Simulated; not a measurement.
Species: neutral livermorium. Configuration: [Rn] 5f14 6d10 7s2 7p2 6f2 (a chosen configuration; the ground configuration is not known). Method: Dirac Kohn-Sham, OLYP, spin-unpolarised, spherical densities, finite nucleus; open shells fill j = l - 1/2 first; Fermi nuclear charge, rms radius 6.12 fm (estimated from 0.836 A^(1/3) + 0.57 fm); computed with a radial shooting solver on a logarithmic mesh with Libxc functionals.

Normalised radial functions P(r) = r R(r) (large component), r in bohr:

r	6p3/2	7p3/2
0.00218	0.0149	0.0050
0.003125	0.0269	0.0090
0.004444	0.0470	0.0157
0.00637	0.0799	0.0268
0.00913	0.1287	0.0431
0.01309	0.1900	0.0636
0.01876	0.2440	0.0816
0.02667	0.2437	0.0815
0.03823	0.1241	0.0414
0.05479	-0.1267	-0.0426
0.07853	-0.3339	-0.1116
0.1126	-0.1723	-0.0567
0.1613	0.3221	0.1087
0.2294	0.3839	0.1256
0.3288	-0.3357	-0.1176
0.4713	-0.5898	-0.1839
0.6756	0.3818	0.1603
0.9683	1.1479	0.3156
1.388	0.8400	-0.0801
1.973	0.2847	-0.5572
2.829	0.0413	-0.6548
4.054	0.0022	-0.4164
5.811	0.0000	-0.1331
8.329	0.0000	-0.0214
11.94	0.0000	-0.0013
16.98	0.0000	0.0000
24.33	0.0000	0.0000
34.88	0.0000	0.0000

6p3/2: eigenvalue -90.410 eV, 4 radial nodes at r = 0.0464, 0.129, 0.284, 0.602 bohr, <r> = 1.11 bohr, 90 % of the charge inside 1.57 bohr. 7p3/2 (empty): eigenvalue -10.527 eV, 5 radial nodes at r = 0.0464, 0.128, 0.282, 0.585, 1.32 bohr, <r> = 2.96 bohr, 90 % of the charge inside 4.30 bohr.

The calculation behind this took 0.44 s (wall time) on one thread (processor not recorded).
